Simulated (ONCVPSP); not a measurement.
How hard is this lawrencium ONCV potential?

lawrencium (Lr), optimised norm-conserving Vanderbilt (ONCV), made with ONCVPSP 4.0.1 (LDA (Perdew-Zunger), scalar-relativistic). Core [Xe] 4f14 5d10 5f14, reference 6s2 6p6 6d1 7s1.75 7p0.25. Waves: 6s+7s: rc 1.70 bohr, ncon 5, nbas 8, qcut 6.3 1/bohr, 2 projectors; 6p+7p: rc 2.30 bohr, ncon 3, nbas 6, qcut 5.2 1/bohr, 2 projectors; 6d: rc 2.50 bohr, ncon 5, nbas 9, qcut 3.4 1/bohr, 3 projectors, debl 2.2 Ha. Local part: polynomial inside 1.60 bohr (lpopt 5, dvloc0 4 Ha). Core correction: Teter function, fcfact 5, rcfact 1.3.

For each optimised wave give the share of its norm inside rc, the residual kinetic energy above qcut (Ha) and the cutoffs (Ha) for errors of 10, 1, 0.1 and 0.01 mHa per electron.

```tsv
wave	norm inside rc	residual KE	10 mHa	1 mHa	0.1 mHa	0.01 mHa
6s	0.915	1.2e-03	15.9	20.8	53.5	62.3
7s	0.046	3.1e-04	12.8	17.6	29.1	57.0
6p	0.923	1.2e-06	5.9	7.6	9.0	10.4
7p	0.026	1.0e-06	3.6	5.6	7.1	9.1
6d	0.407	3.7e-03	4.8	7.6	35.6	45.2
d projector 2	0.190	3.0e-02	6.6	9.9	22.6	45.7
d projector 3	0.186	5.9e-01	8.7	12.4	30.1	66.9
```

The occupied waves need 21 Ha and 53 Ha for 1 and 0.1 mHa.

Time and hardware: the ONCVPSP run behind this took 5.5 s of wall time on one thread (processor not recorded).
